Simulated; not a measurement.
The numbers below are computed, except where a source is named.
The gadolinium ion Gd4+, configuration [Xe] 4f4 6p2 (not the ground configuration). Code: a radial shooting solver on a logarithmic mesh with Libxc functionals. Model: scalar-relativistic Kohn-Sham, LDA (Slater exchange, Perdew-Zunger correlation), spin-polarised, spherical densities, finite nucleus; open shells are filled with parallel spins first (spin-orbit coupling, left out, can overturn this in heavy ions); Fermi nuclear charge, rms radius 5.1569 fm.

Local quantities along the radius. ELF = 1/(1 + alpha^2) is the electron localisation function; alpha = (tau - tau_W)/tau_unif compares the Pauli kinetic energy density with that of the uniform gas (summed over spins); -r V(r) is the screened charge that the Kohn-Sham potential of spin up presents (atomic units); r v_xc is r times the local exchange-correlation potential of spin up (hartree bohr); s = |grad rho|/(2 (3 pi^2)^(1/3) rho^(4/3)) is the reduced gradient. tau is taken from the large components.

| r (bohr) | ELF | alpha | -r V(r) | r v_xc | s |
|---|---|---|---|---|---|
| 0.000783 | 0.999 | 0.02386 | 63.72 | -0.05481 | 0.9593 |
| 0.0009116 | 0.999 | 0.02390 | 63.67 | -0.06273 | 0.8820 |
| 0.001053 | 0.999 | 0.02409 | 63.62 | -0.07122 | 0.8187 |
| 0.001226 | 0.999 | 0.02446 | 63.56 | -0.08135 | 0.7612 |
| 0.001415 | 0.999 | 0.02499 | 63.49 | -0.09217 | 0.7148 |
| 0.001648 | 0.999 | 0.02578 | 63.41 | -0.1050 | 0.6734 |
| 0.001918 | 0.999 | 0.02686 | 63.31 | -0.1194 | 0.6389 |
| 0.002215 | 0.999 | 0.02821 | 63.20 | -0.1347 | 0.6121 |
| 0.002579 | 0.999 | 0.03006 | 63.06 | -0.1526 | 0.5894 |
| 0.002979 | 0.999 | 0.03233 | 62.92 | -0.1713 | 0.5729 |
| 0.003467 | 0.999 | 0.03544 | 62.74 | -0.1931 | 0.5604 |
| 0.004037 | 0.998 | 0.03952 | 62.53 | -0.2168 | 0.5527 |
| 0.004662 | 0.998 | 0.04461 | 62.30 | -0.2411 | 0.5498 |
| 0.005427 | 0.997 | 0.05178 | 62.03 | -0.2685 | 0.5514 |
| 0.006268 | 0.996 | 0.06100 | 61.73 | -0.2959 | 0.5574 |
| 0.007297 | 0.994 | 0.07451 | 61.37 | -0.3260 | 0.5686 |
| 0.008495 | 0.991 | 0.09385 | 60.95 | -0.3567 | 0.5850 |
| 0.00981 | 0.986 | 0.1205 | 60.51 | -0.3856 | 0.6055 |
| 0.01142 | 0.974 | 0.1627 | 59.97 | -0.4151 | 0.6320 |
| 0.01319 | 0.952 | 0.2238 | 59.40 | -0.4414 | 0.6607 |
| 0.01535 | 0.905 | 0.3244 | 58.72 | -0.4664 | 0.6917 |
| 0.01788 | 0.811 | 0.4824 | 57.95 | -0.4884 | 0.7165 |
| 0.02064 | 0.668 | 0.7046 | 57.14 | -0.5068 | 0.7222 |
| 0.02403 | 0.494 | 1.012 | 56.19 | -0.5258 | 0.6910 |
| 0.02776 | 0.372 | 1.298 | 55.18 | -0.5471 | 0.6118 |
| 0.03231 | 0.327 | 1.435 | 54.00 | -0.5781 | 0.4854 |
| 0.03762 | 0.370 | 1.304 | 52.70 | -0.6221 | 0.3619 |
| 0.04344 | 0.482 | 1.037 | 51.34 | -0.6754 | 0.2931 |
| 0.05057 | 0.622 | 0.7799 | 49.78 | -0.7386 | 0.2839 |
| 0.05841 | 0.715 | 0.6320 | 48.17 | -0.7969 | 0.3200 |
| 0.06799 | 0.744 | 0.5872 | 46.33 | -0.8478 | 0.3839 |
| 0.07916 | 0.693 | 0.6663 | 44.36 | -0.8815 | 0.4526 |
| 0.09142 | 0.562 | 0.8835 | 42.38 | -0.8986 | 0.4929 |
| 0.1064 | 0.399 | 1.228 | 40.16 | -0.9132 | 0.4608 |
| 0.1239 | 0.340 | 1.394 | 37.83 | -0.9470 | 0.3400 |
| 0.1431 | 0.422 | 1.170 | 35.55 | -1.010 | 0.2348 |
| 0.1666 | 0.597 | 0.8220 | 33.07 | -1.096 | 0.2250 |
| 0.1924 | 0.719 | 0.6258 | 30.69 | -1.164 | 0.2992 |
| 0.224 | 0.741 | 0.5912 | 28.19 | -1.192 | 0.4270 |
| 0.2607 | 0.616 | 0.7900 | 25.73 | -1.165 | 0.5692 |
| 0.3011 | 0.352 | 1.357 | 23.43 | -1.115 | 0.6167 |
| 0.3505 | 0.220 | 1.884 | 21.05 | -1.103 | 0.4074 |
| 0.4048 | 0.359 | 1.337 | 18.87 | -1.175 | 0.1866 |
| 0.4713 | 0.634 | 0.7591 | 16.64 | -1.286 | 0.1992 |
| 0.5486 | 0.737 | 0.5975 | 14.55 | -1.356 | 0.3319 |
| 0.6336 | 0.690 | 0.6711 | 12.76 | -1.353 | 0.4813 |
| 0.7376 | 0.515 | 0.9697 | 11.12 | -1.290 | 0.6158 |
| 0.8519 | 0.342 | 1.387 | 9.791 | -1.216 | 0.6392 |
| 0.9917 | 0.329 | 1.427 | 8.626 | -1.168 | 0.5395 |
| 1.155 | 0.509 | 0.9830 | 7.676 | -1.149 | 0.5103 |
| 1.333 | 0.678 | 0.6898 | 6.941 | -1.115 | 0.6375 |
| 1.552 | 0.666 | 0.7084 | 6.308 | -1.032 | 0.9013 |
| 1.793 | 0.377 | 1.285 | 5.828 | -0.9219 | 1.214 |
| 2.087 | 0.115 | 2.772 | 5.451 | -0.8296 | 1.316 |
| 2.429 | 0.156 | 2.330 | 5.219 | -0.8183 | 0.9137 |
| 2.806 | 0.457 | 1.091 | 5.082 | -0.8453 | 0.7843 |
| 3.266 | 0.663 | 0.7134 | 4.949 | -0.8346 | 1.155 |
| 3.772 | 0.631 | 0.7651 | 4.803 | -0.7570 | 1.868 |
| 4.392 | 0.426 | 1.160 | 4.628 | -0.6145 | 3.229 |
| 5.112 | 0.154 | 2.343 | 4.446 | -0.4432 | 5.997 |
| 5.904 | 0.028 | 5.942 | 4.289 | -0.2888 | 11.86 |
| 6.873 | 0.002 | 21.46 | 4.160 | -0.1597 | 27.66 |
| 7.938 | 0.000 | 99.43 | 4.078 | -0.07819 | 71.25 |

On this mesh the ELF has minima near r = 0.032, 0.12, 0.35, 0.99, 2.1 bohr, which separate the shells, and maxima near 0.068 (0.74), 0.22 (0.74), 0.55 (0.74), 1.3 (0.68), 3.3 (0.66).

The calculation behind this took 0.32 s on one thread (processor not recorded).
